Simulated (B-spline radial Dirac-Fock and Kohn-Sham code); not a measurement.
Model: ΔSCF Dirac-Fock with Breit, self-energy and vacuum polarisation, finite nucleus, configuration average. Program: a radial B-spline solver. Free neutral atoms.

Question: Order these X-ray lines by photon energy, lowest first.
A. Xe Lβ4
B. Fr Mβ
C. Lr Mζ1
D. Cs Lη
E. Tc Lβ7
F. Fm Mγ

Answer: E (2684.2 eV), B (2873.2 eV), C (3353.4 eV), D (4140.1 eV), F (4410.3 eV), A (4453.4 eV).

Values without a named source are computed, but for edge energies of neutral atoms, which are taken from tables.
